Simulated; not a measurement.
A nudged elastic band was laid between two geometries of C₂H₆SSi (10 atoms, charge 0, multiplicity 1).

Computed with RKS PBE0/def2-SVP.

```
movable images  : 5
climbing image  : yes
spring          : 5.0 eV/Å²
optimiser       : quadratic models (default)
start path      : through a guess of the saddle point
force threshold : 0.05 eV/Å
iteration limit : 60
end points      : relaxed
```

Initial state:

```xyz
10
Properties=species:S:1:pos:R:3
Si -0.952 1.032 0.287
C 0.000 -0.333 -0.592
C 1.239 -0.895 0.005
S -0.187 -1.991 0.148
H -0.538 2.377 -0.225
H -0.653 0.942 1.746
H -2.417 0.864 0.053
H -0.043 -0.341 -1.689
H 2.028 -1.231 -0.677
H 1.608 -0.474 0.947
```

Final state:

```xyz
10
Properties=species:S:1:pos:R:3
Si -0.967 1.218 0.441
C 0.102 0.083 -0.536
C 1.293 -0.633 -0.124
S -0.207 -1.683 -0.334
H -0.464 2.615 0.248
H -1.035 1.006 1.937
H -2.369 1.117 -0.072
H -0.013 -2.190 -1.598
H 2.061 -0.907 -0.871
H 1.682 -0.678 0.912
```

Task: What changes between the two ends?

Result: Bonds broken: C2–H8. Bonds formed: S4–H8.

Task: Give the energies along the band, and the barrier.

Result: It converged. The highest image is number 4 of 0 to 6, 305.3 kJ/mol above the first end and 42.0 kJ/mol above the last; the last end lies 263.4 kJ/mol above the first. Neighbouring images differ by up to 1.7 eV, so the band resolves the path poorly. A vibrational analysis at the climbing image gives one clearly imaginary mode, 743i cm⁻¹: a first-order saddle point. The orbitals stay closed-shell, which can raise the energy where a bond breaks towards radicals; this wasn't checked here.

```csv
image,path coordinate (Å),energy (kJ/mol),C2–H8 (Å),S4–H8 (Å)
0,0.00,0.0,1.10,2.47
1,0.47,3.5,1.10,2.42
2,0.93,70.5,1.11,2.05
3,1.40,236.8,1.36,1.63
4,1.87,305.3,1.89,1.38
5,2.35,282.3,2.29,1.34
6,2.82,263.4,2.51,1.38
```

Task: What is the geometry of the highest image?

Result: 
```xyz
10
Properties=species:S:1:pos:R:3
Si -0.907 1.158 0.355
C 0.197 0.096 -0.708
C 1.259 -0.694 -0.107
S -0.144 -1.881 -0.174
H -0.464 2.576 0.160
H -0.860 0.846 1.831
H -2.325 1.033 -0.098
H -0.305 -1.548 -1.502
H 2.105 -1.046 -0.716
H 1.527 -0.590 0.963
```

The run took 100 s on 2 threads of Intel(R) Xeon(R) Platinum 8375C CPU @ 2.90GHz (Ice Lake), with other jobs on the host, peak memory 0.21 GiB.
